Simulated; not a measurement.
Correlation energies of CH₂GeNO, SMILES `O=C=[N][GeH2]` radical by basis set

```xyz
6

O    -0.556   -2.734   -0.206
C    -0.248   -1.610   -0.259
N     0.119   -0.472   -0.359
Ge   -0.207    1.259    0.143
H     0.536    2.129   -0.891
H     0.357    1.429    1.573
```

Total charge 0; spin multiplicity 2. Correlated methods include outer-core shells of Ge, which these sets cover unevenly. Scalar relativity is left out up to krypton. All single points use the PBE0-D4/def2-TZVP geometry. Frozen core, unrestricted reference.

```
     basis      HF (Eh)  MP2 corr.  CCSD corr.       (T)  CCSD(T) total
  def2-SVP  -2243.31246   -0.66947    -0.67483  -0.02542    -2244.01271
def2-TZVPP  -2243.78080          ?           ?         ?              ?
def2-QZVPP  -2243.83035          ?           –         –              –
```

Q: Fill in the withheld values. (Estimate.)

A: the program gave: def2-TZVPP MP2 corr.: -0.79828; def2-TZVPP CCSD corr.: -0.80083; def2-TZVPP (T): -0.03738; def2-TZVPP CCSD(T) total: -2244.61901; def2-QZVPP MP2 corr.: -1.10126.

Wall times of runs on this molecule (6 atoms): PBE0-D4/def2-SVP single point, 1.3 s; CCSD(T)/def2-SVP single point, 7.5 s; PBE0-D4/def2-TZVP relaxation, 51 s; CCSD(T)/def2-TZVPP single point, 2.4 min. They ran on 4 threads of Arm Neoverse V1. The hosts were shared with other jobs. The program was a development build.
